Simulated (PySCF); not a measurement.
Isomers of C8H7F, mass 122.053 u with the commonest isotopes. Level of theory: CAM-B3LYP/def2-SVPD in PySCF (dipole) on a GFN2-xTB geometry, gas phase. One conformer each, none proved a minimum here; rigid rotors.

Question: Order these by dipole moment, largest first.
A. `C#CC1=CC(C)=C[C@@H]1F`
B. `C#CC(F)=C1CC=CC1`
C. `[CH:1]#[C:2]/[C:3]([F:4])=[CH:5]\[CH:6]=[CH:7]/[CH:8]=[CH2:9]` with C3–C5–C6–C7 180°, C6–C7–C8–C9 180°

Answer: A (2.53 D), B (2.08 D), C (1.89 D).

Question: Order these by rotational constant A, largest first.
A. `FC12C=CC(C=C1)C=C2`
B. `C#CC(F)=C1CC=CC1`
C. `[CH:1]#[C:2]/[C:3]([F:4])=[CH:5]\[CH:6]=[CH:7]/[CH:8]=[CH2:9]` with C3–C5–C6–C7 180°, C6–C7–C8–C9 180°

Answer: C (4011 MHz), B (3274 MHz), A (2966 MHz).

Question: Order these by rotational constant C, largest first.
A. `C#CC(F)=C1CC=CC1`
B. `F[C@H]1C=C(C)C=C1C#C`
C. `[CH:1]#[C:2]/[C:3]([F:4])=[CH:5]\[CH:6]=[CH:7]/[CH:8]=[CH2:9]` with C3–C5–C6–C7 180°, C6–C7–C8–C9 180°
D. `FC12C=CC(C=C1)C=C2`

Answer: D (1787 MHz), B (889.0 MHz), A (868.8 MHz), C (588.0 MHz).

```tsv
SMILES	point group	Ia (u·Å²)	Ib (u·Å²)	Ic (u·Å²)	κ	μa (D)	μb (D)	μc (D)
C#C/C(F)=C\C=C/C=C	Cs	126.01	733.43	859.44	-0.94	1.10	1.54	0.00
C#CC(F)=C1CC=CC1	Cs	154.38	433.57	581.72	-0.75	1.29	1.63	0.00
FC12C=CC(C=C1)C=C2	C3v	170.40	282.79	282.85	-1.00	2.20	0.00	0.00
C#CC1=CC(C)=C[C@@H]1F	C1	172.82	415.91	568.51	-0.68	1.78	1.56	0.92
```

Timing: 4 timed runs behind this (TDDFT CAM-B3LYP/def2-SVPD; inputs of 16 atoms) took 75 s to 3.4 min of wall time each, on one thread of Arm Neoverse V1 or Intel Xeon at 2.5 GHz. The hosts were shared with other jobs.
